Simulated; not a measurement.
Z-matrix (Å, degrees):
```
Si
Si 1 2.3490
Si 1 2.3518 2 108.76
Si 1 2.3518 2 109.23 3 119.92
Si 2 2.3519 1 108.56 3 179.98
Cl 5 2.1150 2 106.43 1 -179.89
Si 1 2.3519 2 109.24 5 60.06
Si 2 2.3559 1 110.62 3 60.63
H 8 1.5100 2 108.58 1 179.80
Si 2 2.3562 1 110.61 3 -60.61
H 10 1.5100 2 108.73 1 -179.90
Si 5 2.3571 6 109.62 2 -123.60
H 12 1.5023 5 112.39 6 48.55
H 12 1.5101 13 108.36 5 118.14
Si 5 2.3572 6 109.78 2 123.64
H 15 1.5023 5 112.48 6 -48.69
H 15 1.5100 16 108.35 5 -118.07
Si 3 2.3584 1 109.21 2 180.00
H 18 1.5116 3 109.02 1 180.00
Si 8 2.3587 9 110.46 2 123.87
H 20 1.5035 8 112.52 9 -49.01
H 20 1.5107 21 107.91 13 179.65
Si 10 2.3587 11 110.44 2 -123.94
H 23 1.5035 10 112.54 11 49.21
H 23 1.5107 24 107.90 16 -179.64
Si 7 2.3588 1 108.99 2 179.53
H 26 1.5116 7 108.97 1 179.97
Si 4 2.3588 1 108.99 2 -179.52
H 28 1.5116 4 108.97 1 -179.97
Si 7 2.3591 1 109.52 2 59.34
H 30 1.5117 7 108.65 1 179.77
Si 7 2.3591 1 109.69 2 -60.64
H 32 1.5117 7 108.95 1 -179.84
Si 4 2.3591 1 109.67 2 60.64
H 34 1.5117 4 108.95 1 179.84
Si 4 2.3591 1 109.52 2 -59.34
H 36 1.5117 4 108.65 1 -179.77
Si 32 2.3594 33 109.77 7 -123.99
H 38 1.5035 32 112.45 33 50.50
H 38 1.5106 39 108.01 32 118.29
Si 3 2.3595 1 109.24 2 -59.94
H 41 1.5118 3 108.66 1 -179.67
Si 3 2.3595 1 109.25 2 59.94
H 43 1.5117 3 108.67 1 179.66
Si 30 2.3597 31 109.80 7 123.29
H 45 1.5037 30 112.49 31 -49.78
H 45 1.5108 46 107.91 30 -118.13
Si 36 2.3597 37 109.80 4 -123.30
H 48 1.5037 36 112.49 37 49.77
H 48 1.5108 49 107.91 36 118.12
Si 18 2.3600 19 109.76 3 -123.63
H 51 1.5038 18 112.51 19 49.92
H 51 1.5108 52 107.89 49 -179.08
Si 18 2.3600 19 109.76 3 123.63
H 54 1.5038 18 112.51 19 -49.92
H 54 1.5108 55 107.89 46 179.08
Si 10 2.3601 11 110.21 2 122.90
H 57 1.5037 10 112.62 11 -48.82
H 57 1.5108 58 107.89 43 117.83
Si 8 2.3602 9 110.38 2 -122.88
H 60 1.5037 8 112.63 9 48.73
H 60 1.5108 61 107.89 58 -179.98
Si 26 2.3605 27 109.71 7 123.74
H 63 1.5038 26 112.58 27 -49.67
H 63 1.5108 64 107.86 39 -180.00
```
Charge 0, multiplicity 1.

Question: What is the computed vertical ionisation energy (Delta-SCF), vertical electron affinity (Delta-SCF), LUMO, HOMO–LUMO gap, HOMO, dipole moment and total energy (PBE0-D3(BJ)/def2-SVP // PBE-D3(BJ)/def2-SVP)?

Answer: 
```yaml
vertical ionisation energy (Delta-SCF): 8.09 eV
vertical electron affinity (Delta-SCF): 1.06 eV
LUMO: -1.93 eV
HOMO–LUMO gap: 5.26 eV
HOMO: -7.18 eV
dipole_moment: 1.53 D
total_energy: -8870.7882 Ha
```
